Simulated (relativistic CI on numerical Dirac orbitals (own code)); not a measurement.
Calculated at this level of theory: Dirac-Coulomb-Breit CI, KLI orbitals optimised for each configuration, model QED, unscaled Slater integrals (own radial code, finite nucleus).

Configurations in the expansion (outside the closed core [Ne]): 3s²3p², 3s²3p3d, 3s3p³, 3s²3d², 3p⁴, 3s3p²3d, 3p²3d², 3s3p3d², 3p³3d, 3s²3d4s, 3s²3p4s, 3s²3d4p, 3s²3p4p, 3s3p3d4s, 3s²3p4d, 3p³4s, 3s²3p4f, 3s3p3d4p, 3s3p²4s, 3p³4p, 3p²3d4s, 3s3p²4p, 3s²4s², 3p²3d4p, 3s3p²4d, 3s²3p5s, 3s²4s4p, 3s3p²4f, 3s²3p5p, 3s²3p5d, 3s²4p², 3s²3p5f, 3s²3p5g, 3s3p4s², 3s3p4s4p, 3s²3p6s. Levels of other configurations are missing.

At this charge energies of transitions that change n are usually good to better than 1 %, and those within a shell (Δn = 0) to a few per cent.

Outline of the computed level scheme of Cn XCIX. Lowest level of each configuration: 3s²3p² ³P0 at 0.00 eV; 3s3p³ ³P°2 at 3316.26 eV; 3s²3p3d ³F°2 at 3355.66 eV; 3s3p²3d ³D1 at 3696.48 eV; 3p⁴ ³P2 at 6688.61 eV; 3s²3d² ³F2 at 6784.44 eV.

Some strong electric-dipole decays among the lowest 45 levels: 3s²3d² ³P0 → 3s²3p3d ³D°1 (5.6e+14 s⁻¹); 3s²3d² ³F2 → 3s²3p3d ³D°1 (3.8e+14 s⁻¹); 3s²3p3d ³D°1 → 3s²3p² ³P0 (3.4e+14 s⁻¹); 3s3p²3d ³D1 → 3s3p³ ¹P°1 (3.3e+14 s⁻¹); 3s²3p3d ³P°1 → 3s²3p² ³P1 (2.9e+14 s⁻¹); 3s3p³ ¹D°2 → 3s²3p² ¹D2 (2.8e+14 s⁻¹); 3s²3p3d ³P°0 → 3s²3p² ³P1 (2.4e+14 s⁻¹); 3p⁴ ¹S0 → 3s3p³ ¹P°1 (2.3e+14 s⁻¹).

LS names give the leading component of a level, which can be under half, so a name can repeat, a term be missing and a line seem to break the LS rules.

The calculation behind this took 2.8 s on one thread (processor not recorded).
